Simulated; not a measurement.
`[CH3][Al]([CH3])[OH]` + `[SiH3][BH][GaH2]` → `[CH3][Al]([CH3])[BH][SiH3]` + `[OH][GaH2]`  (redistribution)

Computed with an electronic-structure code on PBE0-D4/def2-TZVP structures; ΔE is electronic, products minus reactants. CBS: MP2 limit from def2 TZ/QZ plus the TZ coupled-cluster correction, frozen cores. DFT in def2-TZVPP. For Ga outer-core shells are correlated without core-valence functions, which leaves a few kJ/mol of doubt a bond. Scalar relativity is left out up to krypton. Each species was taken in one conformer, which may not be the lowest.

`[CH3][Al]([CH3])[OH]`:

Z-matrix (Å, degrees):
```
C
Al 1 1.945
H 1 1.095 2 111.5
H 1 1.095 2 111.0 3 -118.4
H 1 1.092 2 111.9 3 121.2
C 2 1.954 1 124.1 3 52.1
O 2 1.705 1 115.8 3 -127.1
H 6 1.094 2 111.9 1 27.5
H 6 1.096 2 110.5 1 -91.2
H 6 1.094 2 112.7 1 149.3
H 7 0.955 2 123.0 1 -179.6
```

`[SiH3][BH][GaH2]`:

Z-matrix (Å, degrees):
```
Si
B 1 2.007
H 1 1.490 2 113.1
H 1 1.489 2 114.7 3 124.7
H 1 1.495 2 104.9 3 -117.6
Ga 2 2.057 1 124.5 3 -141.3
H 2 1.200 1 115.3 3 41.4
H 6 1.575 2 121.3 1 92.5
H 6 1.574 2 122.4 1 -85.7
```

`[CH3][Al]([CH3])[BH][SiH3]`:

Cartesian coordinates in Å:
```
C -0.650 0.635 2.257
Al 0.400 0.144 0.673
C 1.824 -1.194 0.850
B -0.054 0.996 -1.209
Si -1.239 0.120 -2.569
H -0.898 -0.248 2.855
H -1.580 1.161 2.027
H -0.057 1.292 2.904
H 2.584 -1.130 0.067
H 2.326 -1.126 1.820
H 1.389 -2.199 0.791
H 0.446 2.026 -1.577
H -2.213 -0.859 -2.005
H -1.994 1.043 -3.464
H -0.285 -0.660 -3.420
```

`[OH][GaH2]`:

Z-matrix (Å, degrees):
```
Ga
O 1 1.788
H 1 1.565 2 117.5
H 1 1.556 2 113.8 3 180.0
H 2 0.959 1 114.1 3 0.0
```

```json
{"species": "`[CH3][Al]([CH3])[OH]`", "PBE energy (Eh)": "-397.88946"}
{"species": "`[SiH3][BH][GaH2]`", "PBE energy (Eh)": "-2242.24708"}
{"species": "`[CH3][Al]([CH3])[BH][SiH3]`", "PBE energy (Eh)": "-638.55205"}
{"species": "`[OH][GaH2]`", "PBE energy (Eh)": "-2001.55083"}
```

Q: Work out ΔE.

A: ΔE = (-638.55205) + (-2001.55083) − (-397.88946) − (-2242.24708) = 0.03366 Eh = +0.92 eV. CCSD(T)/CBS gives +0.98 eV.

Largest T1 diagnostic among the species: 0.015.

Wall-clock times of runs on species here (5 to 15 atoms): PBE0-D4/def2-TZVPP single point (4 runs), 1.3 to 6.5 s each on 2 to 4 threads; PBE0-D4/def2-TZVP relaxation (4 runs), 13 s to 1.9 min each on 2 to 4 threads; PBE0-D4/def2-TZVP vibrational analysis (3 runs), 43 s to 4.7 min each on 2 threads; CCSD(T)/def2-TZVPP single point (4 runs), 14 s to 3.8 min each on 2 to 4 threads. The processor was AMD EPYC 9R45 (where recorded). Some hosts were shared with other jobs. The program was a development build.
